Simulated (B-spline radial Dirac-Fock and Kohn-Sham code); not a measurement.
## X-ray scattering factor of Fm⁸⁵⁺

System: the Fm⁸⁵⁺ ion, configuration [Ne] 3s2 3p3.

These are calculated numbers from an atomic code on a B-spline grid; the model is relativistic Hartree-Fock (Dirac-Fock) wave functions, averaged over the configuration. f₀ is the Fourier transform of the spherical electron density, S the Waller-Hartree incoherent function, and s = sin θ/λ. The electron scattering factor follows from the Mott-Bethe formula f_e = 0.023934 Å⁻¹·(Z − f₀)/s².

```
s (Å⁻¹)      f₀      S  f_e (Å)
      0  15.000  0.000        –
   0.05  14.998  0.003  813.775
    0.1  14.992  0.010  203.458
   0.15  14.982  0.023   90.437
    0.2  14.967  0.041   50.879
   0.25  14.949  0.064   32.570
    0.3  14.927  0.092   22.624
   0.35  14.901  0.125   16.627
    0.4  14.871  0.163   12.734
   0.45  14.837  0.206   10.066
    0.5  14.799  0.253    8.157
    0.6  14.712  0.361    5.670
    0.7  14.610  0.486    4.171
    0.8  14.495  0.627    3.198
    0.9  14.366  0.783    2.530
      1  14.225  0.952    2.053
    1.1  14.071  1.134    1.700
    1.2  13.907  1.326    1.431
    1.4  13.549  1.735    1.056
    1.6  13.158  2.168    0.812
    1.8  12.741  2.615    0.645
      2  12.306  3.066    0.525
    2.5  11.188  4.158    0.340
      3  10.098  5.141    0.239
    3.5   9.106  5.990    0.178
      4   8.244  6.714    0.137
      5   6.913  7.887    0.089
      6   5.971  8.835    0.063
```

f₀ starts at the number of electrons, 15, and has fallen to half at s ≈ 4.56 Å⁻¹. The sum of ⟨r²⟩ over the electrons is 0.1105 bohr². For an ion f_e diverges as s goes to zero, because of the net charge.
